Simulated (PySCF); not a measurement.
Choosing a molecule for a target property.

Species are written as SMILES; each is one conformer at its optimised geometry, gas phase, non-relativistic unless stated. Electronic properties by PySCF.

The conformers computed, where there is a choice (atom-mapped SMILES and torsion angles):
- `[H]/[N:7]=[CH:6]\[CH:5]=[C:4]=[CH:3][C:2]#[N:1]`: C4–C5–C6–N7 180°
- `[CH2:1]=[CH:2][CH:3]([C:4]#[N:5])[C:6]#[N:7]`: C1–C2–C3–C4 -120°
- `[CH3:1][O:2][SiH:3]1[CH2:4][CH2:5][CH2:6]1`: C1–O2–Si3–C4 180°
- `[OH:1][CH2:2]/[P:3]=[CH:4]\[F:5]`: O1–C2–P3–C4 175°, H–O1–C2–P3 65°
- `[CH3:1][S:2](=[O:3])(=[O:4])[c:5]1[cH:6][cH:7][s:8][cH:9]1`: C1–S2–C5–C6 -81°
- `[CH3:1][NH:2][P:3]([CH3:4])[CH:5]1[CH2:6][CH2:7]1`: C1–N2–P3–C4 175°, N2–P3–C5–C6 180°

Question: Wanted: lowest triplet excitation (Tamm–Dancoff) between 4.2 eV and 6 eV (TDA CAM-B3LYP/def2-SVPD) and HOMO–LUMO gap above 9.8 eV (CAM-B3LYP/def2-SVPD), at GFN2-xTB geometries. Which candidate meets both?
A. `OC/P=C\F`
B. `[SiH3]n1cc(Cl)nn1`
C. `C=CC(C#N)C#N`
D. `Cc1cccc(F)c1`
E. `[H]/N=C\C=C=CC#N`
F. `Cn1cnnc1Cl`
G. `CO[SiH]1CCC1`

Answer: C. Computed values:
```
          species  lowest triplet excitation (Tamm–Dancoff)  HOMO–LUMO gap
         OC/P=C\F                                   2.70 eV        8.08 eV
 [H]/N=C\C=C=CC#N                                   3.82 eV        8.62 eV
     Cc1cccc(F)c1                                   4.13 eV        8.98 eV
[SiH3]n1cc(Cl)nn1                                   4.35 eV        9.15 eV
     C=CC(C#N)C#N                                   4.51 eV       10.38 eV
       Cn1cnnc1Cl                                   4.91 eV        9.67 eV
     CO[SiH]1CCC1                                   6.44 eV        9.98 eV
```

Question: Wanted: smallest rotational constant between 0.76 GHz and 0.9 GHz (GFN2-xTB) and lowest singlet excitation below 5.9 eV (TDDFT CAM-B3LYP/def2-SVPD), at GFN2-xTB geometries. Which candidate meets both?
A. `CS(=O)(=O)c1ccsc1`
B. `CN1C=NN=C1Cl`
C. `[H]/N=C\C=C=CC#N`
D. `CO[SiH]1CCC1`
E. `C=CC(C#N)C#N`
F. `[SiH3]n1cc(Cl)nn1`
G. `Cc1cccc(F)c1`

Answer: F. Computed values:
```
          species  smallest rotational constant  lowest singlet excitation
CS(=O)(=O)c1ccsc1                     0.707 GHz                    5.77 eV
[SiH3]n1cc(Cl)nn1                     0.810 GHz                    5.65 eV
 [H]/N=C\C=C=CC#N                     1.002 GHz                    4.64 eV
     Cc1cccc(F)c1                     1.209 GHz                    5.43 eV
     CN1C=NN=C1Cl                     1.401 GHz                    6.03 eV
     C=CC(C#N)C#N                     1.488 GHz                    7.61 eV
     CO[SiH]1CCC1                     1.554 GHz                    6.86 eV
```

Question: Wanted: electronic spatial extent ⟨r²⟩ about the centre of nuclear charge between 900 bohr² and 960 bohr² (CAM-B3LYP/def2-SVPD) and HOMO energy above -9.2 eV (CAM-B3LYP/def2-SVPD), at GFN2-xTB geometries. Which candidate meets both?
A. `C1SCSCS1`
B. `C=CC(C#N)C#N`
C. `[H]/N=C\C=C=CC#N`
D. `CNP(C)C1CC1`
E. `CO[SiH]1CCC1`
F. `Cc1cccc(F)c1`
G. `CS(=O)(=O)c1ccsc1`

Answer: F. Computed values:
```
          species  electronic spatial extent ⟨r²⟩ about the centre of nuclear charge  HOMO energy
     C=CC(C#N)C#N                                                          773 bohr²    -10.40 eV
     CO[SiH]1CCC1                                                          854 bohr²     -8.81 eV
     Cc1cccc(F)c1                                                          946 bohr²     -8.34 eV
         C1SCSCS1                                                          972 bohr²     -7.86 eV
      CNP(C)C1CC1                                                         1062 bohr²     -7.08 eV
 [H]/N=C\C=C=CC#N                                                         1077 bohr²     -9.44 eV
CS(=O)(=O)c1ccsc1                                                         1625 bohr²     -9.02 eV
```

Question: Wanted: static isotropic polarisability between 65 au and 70 au (CAM-B3LYP/def2-SVPD) and dipole moment above 5.5 D (CAM-B3LYP/def2-SVPD), at GFN2-xTB geometries. Which candidate meets both?
A. `Cc1cccc(F)c1`
B. `C1C[SiH](OC)C1`
C. `c1(S(=O)(=O)C)cscc1`
D. `CNP(C)C1CC1`
E. `OC/P=C\F`
F. `Cn1cnnc1Cl`
G. `C(#N)C(C#N)C=C`

Answer: F. Computed values:
```
            species  static isotropic polarisability  dipole moment
           OC/P=C\F                          57.0 au         1.47 D
     C(#N)C(C#N)C=C                          64.0 au         4.62 D
         Cn1cnnc1Cl                          66.3 au         5.96 D
     C1C[SiH](OC)C1                          74.7 au         1.15 D
       Cc1cccc(F)c1                          79.2 au         1.96 D
        CNP(C)C1CC1                          93.2 au         0.65 D
c1(S(=O)(=O)C)cscc1                          99.5 au         5.07 D
```

Timing: 10 timed runs behind this (TDDFT CAM-B3LYP/def2-SVPD; inputs of 9 to 19 atoms) needed 13 to 71 s of wall time each (median 39 s), on one thread of Arm Neoverse N1 or Arm Neoverse V1 (where recorded). Some hosts were shared with other jobs.
